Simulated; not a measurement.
A set of 12 reactions (isomerisation), with CCSD(T)/CBS values in kJ/mol:

| reaction | ΔE |
| --- | --- |
| `CO/C(C)=C\F` → `FC1CCOC1` | -78.3 |
| `OC1=COC1` → `O=C1CCO1` | -186.7 |
| `CCCBS` → `CCBSC` | 10.2 |
| `CCCBS` → `CBSCC` | -3.3 |
| `C=CC(=C)[SiH3]` → `CC#C[SiH2]C` | -32.7 |
| `FC1=CCC1F` → `F/C=C\C=C/F` | -35.8 |
| `OC1C[SiH2]1` → `CC(=O)[SiH3]` | -90.6 |
| `C=C(F)F` → `F/C=C\F` | 39.1 |
| `O[SiH](F)O[SiH2]F` → `O[SiH2][Si](O)(F)F` | 152.2 |
| `O[SiH]1CS[SiH2]1` → `OC1([SiH3])[SiH2]S1` | 224.8 |
| `O=C[S][GaH2]` → `C1[O][GaH][S]1` | -60.9 |
| `COC#N` → `NC=C=O` | 7.4 |

Isolated molecules relaxed with PBE0-D4/def2-TZVP; ΔE leaves out vibrations. CCSD(T)/CBS adds triple-zeta CCSD(T) − MP2 to the extrapolated MP2 energy (def2 sets, frozen cores). Double bonds are as drawn, so ΔE can hold a change between cis and trans. Functionals use def2-TZVPP. B3LYP here is the variant with VWN-RPA as its local correlation; programs differ in this. For Ga outer-core shells are correlated without core-valence functions, which leaves a few kJ/mol of doubt a bond. Scalar relativity is left out up to krypton. Each species was taken in one conformer, which may not be the lowest.

**Question.** Give the mean, mean absolute and largest difference (level minus CCSD(T)/CBS, kJ/mol) for: PBE-D4, r2SCAN-D4, PBE0-D4, B3LYP-D4, ωB97X-V, B2PLYP, r2SCAN, PBE0, MP2/def2-TZVPP, CCSD/def2-TZVPP, MP2/def2-QZVPP, HF/CBS(def2), MP2/CBS(def2), CCSD/CBS(def2). (Estimate.)

**Answer.** The calculation gave: 
```json
{"level": "PBE-D4", "mean": "-3.6", "mean absolute": "10.4", "largest": "-32.2"}
{"level": "r2SCAN-D4", "mean": "-2.8", "mean absolute": "7.2", "largest": "-17.8"}
{"level": "PBE0-D4", "mean": "-1.6", "mean absolute": "6.9", "largest": "-20.2"}
{"level": "B3LYP-D4", "mean": "-1.8", "mean absolute": "9.6", "largest": "21.4"}
{"level": "ωB97X-V", "mean": "-1.7", "mean absolute": "4.8", "largest": "-12.4"}
{"level": "B2PLYP", "mean": "-2.1", "mean absolute": "6.7", "largest": "12.9"}
{"level": "r2SCAN", "mean": "-3.0", "mean absolute": "7.4", "largest": "-17.8"}
{"level": "PBE0", "mean": "-2.2", "mean absolute": "6.7", "largest": "-19.5"}
{"level": "MP2/def2-TZVPP", "mean": "-0.2", "mean absolute": "5.7", "largest": "-13.7"}
{"level": "CCSD/def2-TZVPP", "mean": "0.7", "mean absolute": "3.6", "largest": "8.2"}
{"level": "MP2/def2-QZVPP", "mean": "-0.2", "mean absolute": "5.1", "largest": "-14.4"}
{"level": "HF/CBS(def2)", "mean": "0.3", "mean absolute": "14.2", "largest": "-36.4"}
{"level": "MP2/CBS(def2)", "mean": "-0.5", "mean absolute": "5.2", "largest": "-15.1"}
{"level": "CCSD/CBS(def2)", "mean": "0.4", "mean absolute": "1.9", "largest": "5.2"}
```

The largest T1 diagnostic in the set is 0.016, for `O=C[S][GaH2]` (customary mark 0.02).

CCSD(T)/CBS is a level of theory with its own doubt, and the functionals carry their triple-zeta basis error, so these figures describe this set and don't rank the functionals.

Wall times of runs on species here (6 to 14 atoms): PBE-D4/def2-TZVPP single point (23 runs), 0.8 to 5.5 s each; r2SCAN-D4/def2-TZVPP single point (23 runs), 1.4 to 12 s each; B3LYP-D4/def2-TZVPP single point (23 runs), 1.1 to 11 s each; MP2/def2-QZVPP single point (23 runs), 4.1 to 47 s each; PBE0-D4/def2-TZVP relaxation (23 runs), 6.5 s to 2.6 min each; CCSD(T)/def2-TZVPP single point (23 runs), 13 s to 7.5 min each. They ran on 2 to 4 threads of various AMD EPYC, Arm Neoverse and Intel Xeon processors (where recorded). Some hosts were shared, so the times are rough. The program was a development build.
